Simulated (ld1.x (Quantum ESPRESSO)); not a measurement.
Transferability test, PAW potential for caesium (Cs)

ld1.x (Quantum ESPRESSO) 7.5 input, shortened:

```
&input
   title='Cs', zed=55., rel=1, dft='PBE', iswitch=3,
   config='[Xe] 5d0 6s1 6p0'
 /
 &inputp
   pseudotype=3, lpaw=.true., tm=.true., lloc=-1, rcloc=2.25,
   nlcc=.true., new_core_ps=.true., rcore=2.15,
   which_augfun='BESSEL', rmatch_augfun=2.45
 /
6
5S  1  0   2.00   0.00  2.40  2.55  0.0
6S  2  0   1.00   0.00  2.40  2.55  0.0
5P  2  1   6.00   0.00  3.15  3.75  0.0
6P  3  1   0.00   0.00  3.15  3.75  0.0
5D  3  2   0.00   0.00  4.30  4.50  0.0
5D  3  2   0.00   0.70  4.30  4.50  0.0
 &test
   configts(1)='5s2 5p6 5d0 6s1 6p0'
 /
```

Energies are relative to the spin-unpolarised reference configuration 5s2 5p6 5d0 6s1 6p0; without spin polarisation the order of configurations can differ from experiment. Not all tests gave a result: test run stopped at test 4 of 7 (negative rho).

Its overlap operator is not positive definite in a basis up to 400 Ry (lowest eigenvalue s -0.25, p -0.46, d -1.16), so the file is unfit for use: the generalised eigenproblem breaks down once the basis is large enough, and its test numbers describe a broken file.

```csv
valence configuration,charge,ΔE all-electron (eV),error AE − PS (meV)
5s2 5p6 5d0 6s0 6p0,+1,3.864,+0.8
5s2 5p6 5d0 6s0.5 6p0,+0.5,1.471,+0.9
5s2 5p6 5d0 6s0 6p1,0,1.371,+1.0
```

The ghost test of this file was not conclusive.

The calculation behind this took 2.4 s of wall time on one thread (processor not recorded).
